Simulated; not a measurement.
Np LVII, configuration [Kr] 4d1.

Calculated with a radial shooting solver on a logarithmic mesh with Libxc functionals: scalar-relativistic Kohn-Sham, SCAN, spin-polarised, spherical densities, finite nucleus; open shells are filled with parallel spins first (spin-orbit coupling, left out, can overturn this in heavy ions); meta-GGA in the generalised Kohn-Sham scheme; Fermi nuclear charge, rms radius 5.7436 fm.

Energy parts (hartree):
total: -26308.5199
kinetic: 31463.0981
electron-nucleus: -62193.6424
Hartree: 4777.2648
exchange-correlation: -355.2403

Orbitals (lengths in bohr, moments of r in powers of bohr):
| orbital | occ. | eigenvalue (hartree) | <r> |
|---|---|---|---|
| 1s up | 1 | -4493.793 | 0.01344 |
| 1s down | 1 | -4493.789 | 0.01344 |
| 2s up | 1 | -938.2512 | 0.05633 |
| 2s down | 1 | -938.1948 | 0.05633 |
| 2p up | 3 | -796.6437 | 0.05262 |
| 2p down | 3 | -796.5896 | 0.05262 |
| 3s up | 1 | -319.5520 | 0.1436 |
| 3s down | 1 | -319.5183 | 0.1436 |
| 3p up | 3 | -279.7999 | 0.1473 |
| 3p down | 3 | -279.7595 | 0.1472 |
| 3d up | 5 | -246.9121 | 0.1335 |
| 3d down | 5 | -246.8499 | 0.1335 |
| 4s up | 1 | -150.8112 | 0.2878 |
| 4s down | 1 | -150.5834 | 0.2879 |
| 4p up | 3 | -136.1202 | 0.3012 |
| 4p down | 3 | -135.8980 | 0.3012 |
| 4d up | 1 | -122.9262 | 0.2982 |

The highest occupied level is 4d up at -3345.0 eV. The density falls to 0.001 e/bohr^3 at r = 0.80 bohr. Spin moment in Bohr magnetons: 1.

Empty levels of this run are not shown, since the potential may be unsettled where no density lies.

The calculation behind this took 0.19 s (wall time) on one thread (processor not recorded).
